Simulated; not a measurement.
The gradient vanishes at this geometry of CH2FSi (charge +1).

```xyz
5

C      0.1075    -0.3791     0.0351
Si     0.5221     1.2337     0.9177
F     -0.6124     0.9346    -0.4979
H     -0.7064    -1.0378     0.3621
H      0.6893    -0.7514    -0.8170
```
Charge +1, spin multiplicity 1.

Minimum or saddle, according to PBE-D3(BJ)/def2-TZVP, restricted?

Minimum. Modes (cm⁻¹): 333, 590, 612, 757, 1017, 1131, 1353, 3029, 3131. The finite-difference Hessian keeps the D3 coordination weights fixed. Another start of this set ends 14.35 kJ/mol lower at this level (bonds 2 C–H, 1 C–Si, 1 F–Si; Cs).
